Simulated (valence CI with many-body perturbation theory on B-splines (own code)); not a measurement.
**E1 line list for Th⁵⁷⁺**

Level of theory: valence CI with perturbative core correlation (CI+MBPT): five valence electrons over a frozen Dirac-Fock core [Ar] 3d10, radial functions for each j: 11 s, 11 p, 10 d, 8 f, 5 g, 2 h, with the one-electron correlation potential Σ1 (screened to all orders), the two-electron term Σ2, the three-electron term Σ3, Breit, model QED; selected single and double excitations, second order for the rest, scaled by the run's own slope (own B-spline code, finite nucleus).

No measured spectrum was set against this ion. As an estimate, large intervals hold to a few tenths of a per cent, small ones and those within an open d or f shell to about a per cent. Among the levels kept, up to 2000 cm⁻¹ of a level comes from second order outside the variational space, and about a tenth of that is noise between levels of different J, which matters for small intervals.

Lines 201 to 250 of 577 in falling wavelength, among levels below 1014.4 eV, chosen from the strongest by gf and those to the six lowest levels. Wavelengths and rates use the calculated energies. Electric multipoles are in the length gauge, E1 and E2 with the static RPA response of the core. Weak lines are less certain than strong ones. Lines between different terms over intervals too small for the method are left out, as are lines whose strength nearly cancels. The highest levels of a list are the least certain.

Levels are named by their leading jj configuration (3d3/2^4 stands for four electrons in 3d with j = 3/2), which in mixed levels can hold well under half, so a name can repeat and another be missing. Letters in brackets count levels of one name in rising energy.

| λ vac (Å) | Upper | Lower | A (s⁻¹) | S (a.u.) with core polarisation | S without |
| --- | --- | --- | --- | --- | --- |
| 44.77 | (4s 4p1/2^2 4p3/2 4d5/2) J=5/2 [a] | (4s 4p1/2^2 4p3/2^2) J=5/2 | 4.28e+11 | 1.14e-01 | 1.19e-01 |
| 44.76 | (4s 4p1/2^2 4d3/2 4d5/2) J=7/2 [a] | (4s 4p1/2^2 4p3/2 4d3/2) J=5/2 [a] | 2.63e+11 | 9.31e-02 | 9.73e-02 |
| 44.57 | (4s^2 4p1/2 4d3/2 4d5/2) J=5/2 | (4s^2 4p1/2 4p3/2 4d3/2) J=3/2 [a] | 2.07e+11 | 5.42e-02 | 5.68e-02 |
| 44.56 | (4s 4p1/2^2 4d5/2^2) J=9/2 | (4s 4p1/2^2 4p3/2 4d5/2) J=7/2 [a] | 7.53e+11 | 3.29e-01 | 3.43e-01 |
| 44.54 | (4s 4p1/2 4p3/2^2 4d5/2) J=3/2 [b] | (4s 4p1/2 4p3/2^3) J=5/2 | 2.80e+11 | 4.89e-02 | 5.12e-02 |
| 44.49 | (4s 4p1/2^2 4d3/2 4d5/2) J=5/2 [a] | (4s 4p1/2^2 4p3/2 4d3/2) J=3/2 [a] | 2.90e+11 | 7.56e-02 | 7.90e-02 |
| 44.48 | (4s^2 4p1/2^2 4d5/2) J=5/2 | (4s^2 4p1/2^2 4p3/2) J=3/2 | 6.01e+11 | 1.57e-01 | 1.64e-01 |
| 44.46 | (4s^2 4p1/2 4d3/2 4d5/2) J=3/2 [b] | (4s^2 4p1/2 4p3/2 4d3/2) J=1/2 [b] | 2.73e+11 | 4.73e-02 | 4.95e-02 |
| 44.46 | (4s^2 4p1/2 4d5/2^2) J=1/2 | (4s^2 4p1/2 4p3/2 4d5/2) J=1/2 | 3.79e+11 | 3.29e-02 | 3.43e-02 |
| 44.45 | (4s 4p1/2^2 4p3/2 4d5/2) J=1/2 | (4s 4p1/2^2 4p3/2^2) J=1/2 | 7.09e+11 | 6.15e-02 | 6.43e-02 |
| 44.44 | (4s^2 4p1/2 4p3/2 4d5/2) J=5/2 [a] | (4s^2 4p1/2 4p3/2^2) J=3/2 | 1.14e+11 | 2.95e-02 | 3.08e-02 |
| 44.40 | (4s^2 4p1/2 4d3/2 4d5/2) J=5/2 | (4s^2 4p1/2 4p3/2 4d3/2) J=5/2 [a] | 3.23e+11 | 8.37e-02 | 8.75e-02 |
| 44.36 | (4s 4p1/2^2 4d3/2 4d5/2) J=5/2 [a] | (4s 4p1/2^2 4p3/2 4d3/2) J=5/2 [a] | 1.32e+11 | 3.42e-02 | 3.57e-02 |
| 44.33 | (4s 4p1/2^2 4d5/2^2) J=1/2 | (4s 4p1/2^2 4p3/2 4d5/2) J=1/2 | 3.66e+11 | 3.15e-02 | 3.29e-02 |
| 44.28 | (4s^2 4p1/2 4d3/2 4d5/2) J=3/2 [b] | (4s^2 4p1/2 4p3/2 4d3/2) J=3/2 [b] | 2.43e+11 | 4.16e-02 | 4.34e-02 |
| 44.23 | (4s 4p1/2^2 4p3/2 4d5/2) J=3/2 [b] | (4s 4p1/2^2 4p3/2^2) J=3/2 | 8.81e+10 | 1.50e-02 | 1.57e-02 |
| 44.15 | (4s^2 4p1/2 4d5/2^2) J=1/2 | (4s^2 4p1/2 4p3/2 4d5/2) J=3/2 [b] | 1.02e+12 | 8.70e-02 | 9.10e-02 |
| 44.14 | (4s 4p1/2 4p3/2^2 4d5/2) J=3/2 [d] | (4s 4p1/2 4p3/2^3) J=3/2 [b] | 5.66e+11 | 9.60e-02 | 1.00e-01 |
| 44.12 | (4s 4p1/2 4p3/2^2 4d5/2) J=3/2 [a] | (4s 4p1/2 4p3/2^3) J=3/2 [a] | 3.37e+11 | 5.72e-02 | 5.98e-02 |
| 44.09 | (4s^2 4p1/2 4p3/2 4d5/2) J=3/2 [b] | (4s^2 4p1/2 4p3/2^2) J=1/2 | 6.54e+11 | 1.11e-01 | 1.16e-01 |
| 44.09 | (4s 4p1/2 4p3/2^2 4d5/2) J=1/2 [c] | (4s 4p1/2 4p3/2^3) J=3/2 [b] | 4.26e+11 | 3.60e-02 | 3.77e-02 |
| 43.99 | (4s 4p1/2^2 4d3/2 4d5/2) J=3/2 [a] | (4s 4p1/2^2 4p3/2 4d3/2) J=1/2 [a] | 3.80e+11 | 6.39e-02 | 6.68e-02 |
| 43.98 | (4s^2 4p1/2 4d3/2 4d5/2) J=3/2 [a] | (4s^2 4p1/2 4p3/2 4d3/2) J=1/2 [a] | 1.93e+11 | 3.25e-02 | 3.40e-02 |
| 43.97 | (4s^2 4p1/2 4d3/2 4d5/2) J=3/2 [a] | (4s^2 4p1/2 4p3/2 4d3/2) J=3/2 [a] | 4.49e+11 | 7.53e-02 | 7.87e-02 |
| 43.94 | (4s 4p1/2 4p3/2^2 4d5/2) J=3/2 [d] | (4s 4p1/2 4p3/2^3) J=1/2 | 1.33e+11 | 2.22e-02 | 2.32e-02 |
| 43.93 | (4s 4p1/2^2 4d3/2 4d5/2) J=3/2 [a] | (4s 4p1/2^2 4p3/2 4d3/2) J=3/2 [a] | 1.99e+11 | 3.33e-02 | 3.47e-02 |
| 43.93 | (4s 4p1/2^2 4d5/2^2) J=5/2 | (4s 4p1/2^2 4p3/2 4d5/2) J=3/2 [a] | 1.12e+11 | 2.80e-02 | 2.93e-02 |
| 43.92 | (4s 4p1/2 4p3/2^2 4d5/2) J=5/2 [c] | (4s 4p1/2 4p3/2^3) J=5/2 | 2.74e+11 | 6.87e-02 | 7.19e-02 |
| 43.92 | (4s 4p1/2^2 4p3/2 4d5/2) J=3/2 [b] | (4s 4p1/2^2 4p3/2^2) J=1/2 | 5.39e+11 | 9.01e-02 | 9.41e-02 |
| 43.88 | (4s 4p1/2 4p3/2^2 4d5/2) J=1/2 [c] | (4s 4p1/2 4p3/2^3) J=1/2 | 5.72e+11 | 4.77e-02 | 4.99e-02 |
| 43.85 | (4s 4p1/2^2 4d5/2^2) J=7/2 | (4s 4p1/2^2 4p3/2 4d5/2) J=7/2 [b] | 2.29e+11 | 7.61e-02 | 7.96e-02 |
| 43.80 | (4s^2 4p1/2 4d3/2 4d5/2) J=3/2 [a] | (4s^2 4p1/2 4p3/2 4d3/2) J=5/2 [a] | 9.64e+10 | 1.60e-02 | 1.67e-02 |
| 43.78 | (4s^2 4p1/2 4p3/2 4d5/2) J=1/2 | (4s^2 4p1/2 4p3/2^2) J=1/2 | 8.88e+11 | 7.36e-02 | 7.70e-02 |
| 43.76 | (4s 4p1/2^2 4d5/2^2) J=5/2 | (4s 4p1/2^2 4p3/2 4d5/2) J=7/2 [a] | 9.73e+10 | 2.42e-02 | 2.53e-02 |
| 43.74 | (4s 4p1/2^2 4p3/2 4d5/2) J=5/2 [b] | (4s 4p1/2^2 4p3/2^2) J=3/2 | 1.10e+12 | 2.73e-01 | 2.86e-01 |
| 43.70 | (4s^2 4p1/2 4d3/2 4d5/2) J=1/2 | (4s^2 4p1/2 4p3/2 4d3/2) J=1/2 [a] | 6.49e+11 | 5.34e-02 | 5.59e-02 |
| 43.69 | (4s^2 4p1/2 4p3/2 4f5/2) J=5/2 [c] | (4s^2 4p1/2 4p3/2 4d3/2) J=3/2 [b] | 5.77e+11 | 1.43e-01 | 1.49e-01 |
| 43.69 | (4s^2 4p1/2 4d3/2 4d5/2) J=1/2 | (4s^2 4p1/2 4p3/2 4d3/2) J=3/2 [a] | 1.85e+11 | 1.52e-02 | 1.59e-02 |
| 43.68 | (4s 4p1/2^2 4p3/2 4d5/2) J=7/2 [a] | (4s 4p1/2^2 4p3/2^2) J=5/2 | 6.69e+11 | 2.20e-01 | 2.30e-01 |
| 43.60 | (4s 4p1/2 4p3/2^2 4d5/2) J=5/2 [b] | (4s 4p1/2 4p3/2^3) J=3/2 [a] | 3.12e+11 | 7.67e-02 | 8.02e-02 |
| 43.57 | (4s 4p1/2 4p3/2^2 4d5/2) J=5/2 [d] | (4s 4p1/2 4p3/2^3) J=5/2 | 1.40e+11 | 3.42e-02 | 3.58e-02 |
| 43.51 | (4s 4p1/2^2 4p3/2 4d5/2) J=3/2 [a] | (4s 4p1/2^2 4p3/2^2) J=5/2 | 1.04e+11 | 1.69e-02 | 1.77e-02 |
| 43.46 | (4s^2 4p1/2 4p3/2 4f5/2) J=3/2 [b] | (4s^2 4p1/2 4p3/2 4d3/2) J=1/2 [b] | 3.43e+11 | 5.56e-02 | 5.80e-02 |
| 43.44 | (4s^2 4p1/2 4p3/2 4d5/2) J=5/2 [b] | (4s^2 4p1/2 4p3/2^2) J=5/2 | 2.37e+11 | 5.76e-02 | 6.03e-02 |
| 43.28 | (4s 4p1/2^2 4p3/2 4f5/2) J=3/2 [a] | (4s 4p1/2^2 4p3/2 4d3/2) J=3/2 [b] | 1.27e+11 | 2.04e-02 | 2.13e-02 |
| 43.22 | (4s^2 4p1/2 4p3/2 4f5/2) J=1/2 | (4s^2 4p1/2 4p3/2 4d3/2) J=1/2 [b] | 2.99e+11 | 2.38e-02 | 2.48e-02 |
| 43.21 | (4s^2 4p1/2 4p3/2 4d5/2) J=7/2 [b] | (4s^2 4p1/2 4p3/2^2) J=5/2 | 1.19e+12 | 3.79e-01 | 3.96e-01 |
| 43.03 | (4s^2 4p1/2 4p3/2 4f7/2) J=7/2 [a] | (4s^2 4p1/2 4p3/2 4d3/2) J=5/2 [b] | 3.29e+11 | 1.04e-01 | 1.08e-01 |
| 42.96 | (4s 4p1/2 4p3/2^2 4d5/2) J=5/2 [f] | (4s 4p1/2 4p3/2^3) J=3/2 [b] | 1.42e+12 | 3.33e-01 | 3.48e-01 |
| 42.91 | (4s^2 4p1/2 4d5/2^2) J=7/2 | (4s^2 4p1/2 4p3/2 4d5/2) J=5/2 [a] | 6.08e+10 | 1.90e-02 | 1.98e-02 |

The calculation behind this took 5.2 min on one thread of Arm Neoverse V1. The host was shared with other jobs.
